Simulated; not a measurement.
Task: Charge is removed step by step from the 4p down level of Zr, starting from [Ar] 3d10 4s2 4p(up 3, down 3) 4d2 5s2. Calculated with a radial shooting solver on a logarithmic mesh with Libxc functionals: scalar-relativistic Kohn-Sham, PBE, spin-polarised, spherical densities, point nucleus; open shells are filled with parallel spins first (spin-orbit coupling, left out, can overturn this in heavy ions). At the starting occupation the eigenvalue is -31.746 eV. Estimate the energy to remove one whole electron from this level, the eigenvalue at the end, and how far E(n) bends from a straight line.

Result: Delta-SCF 36.879 eV; final eigenvalue -42.402 eV; the deviation from the straight line is -1.336 eV at 0.5 electron removed, the largest on the grid computed. Slater's transition state (half an electron removed) gives 36.803 eV. Integrating minus the eigenvalue over the occupation (Janak's theorem) gives 36.893 eV. In this scalar-relativistic scheme the density is built from large components alone, so the theorem holds only approximately. The mean slope of the eigenvalue, de/dn, is 10.7 eV per electron.

Time and hardware: 11 timed runs behind this needed 0.15 to 0.18 s of wall time each (median 0.16 s), on one thread (processor not recorded).
